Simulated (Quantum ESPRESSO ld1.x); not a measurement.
The numbers below are computed, except where a source is named.
Species: La. Configuration: [Xe] 5d1 6s1.75 6p0.25 (fractional occupations, a model configuration). Code: ld1.x of Quantum ESPRESSO 7.5. Model: scalar-relativistic Kohn-Sham, LDA (Slater exchange, Perdew-Wang correlation), spin-polarised, spherical densities, point nucleus; open shells are filled with parallel spins first.

X-ray form factor f0, the Fourier transform of the density (f0(0) = 57):

sin(theta)/lambda (1/angstrom)  f0 (electrons)
0.05                                    55.393
0.1                                     52.039
0.15                                    48.547
0.2                                     45.229
0.25                                    42.104
0.3                                     39.240
0.4                                     34.403
0.5                                     30.508
0.6                                     27.215
0.8                                     22.028
1                                       18.549
1.25                                    15.700
1.5                                     13.443
2                                        9.516

The run behind this took 1 s of wall time on one thread (processor not recorded).
